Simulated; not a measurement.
Results of a calculation; reference values are marked as such.
Isoelectronic series with 81 electrons, all held in the configuration [Hg] 6p1, which need not be the ground one along the series. Level of theory: Dirac Kohn-Sham, BLYP, spin-unpolarised, spherical densities, point nucleus; open shells fill j = l - 1/2 first (a radial shooting solver on a logarithmic mesh with Libxc functionals). Total energies (hartree) and mean radii <r> (bohr) (* marks an orbital that is empty in some or all of the ions):

Tl: E (hartree) -20289.9523; 6p3/2* 4.155; 6p1/2 3.485; 6s1/2 2.501
Pb+: E (hartree) -20929.4528; 6p3/2* 3.152; 6p1/2 2.798; 6s1/2 2.261
Bi2+: E (hartree) -21581.7763; 6p3/2* 2.721; 6p1/2 2.454; 6s1/2 2.080
Po3+: E (hartree) -22247.0509; 6p3/2* 2.446; 6p1/2 2.222; 6s1/2 1.937
At4+: E (hartree) -22925.4226; 6p3/2* 2.245; 6p1/2 2.048; 6s1/2 1.819
Rn5+: E (hartree) -23617.0506; 6p3/2* 2.087; 6p1/2 1.909; 6s1/2 1.719
Fr6+: E (hartree) -24322.1065; 6p3/2* 1.958; 6p1/2 1.794; 6s1/2 1.632
Ra7+: E (hartree) -25040.7737; 6p3/2* 1.849; 6p1/2 1.696; 6s1/2 1.556
Ac8+: E (hartree) -25773.2470; 6p3/2* 1.755; 6p1/2 1.611; 6s1/2 1.488
Th9+: E (hartree) -26519.7333; 6p3/2* 1.673; 6p1/2 1.536; 6s1/2 1.428
Pa10+: E (hartree) -27280.4517; 6p3/2* 1.600; 6p1/2 1.470; 6s1/2 1.372
U11+: E (hartree) -28055.6343; 6p3/2* 1.535; 6p1/2 1.409; 6s1/2 1.322
Np12+: E (hartree) -28845.5265; 6p3/2* 1.476; 6p1/2 1.355; 6s1/2 1.275
Pu13+: E (hartree) -29650.3884; 6p3/2* 1.423; 6p1/2 1.305; 6s1/2 1.232
Am14+: E (hartree) -30470.4956; 6p3/2* 1.374; 6p1/2 1.259; 6s1/2 1.193

Time and hardware: 15 timed runs behind this took 0.18 to 2.8 s of wall time each (median 0.19 s), on one thread of Arm Neoverse V2. The hosts were shared, so the times are rough.
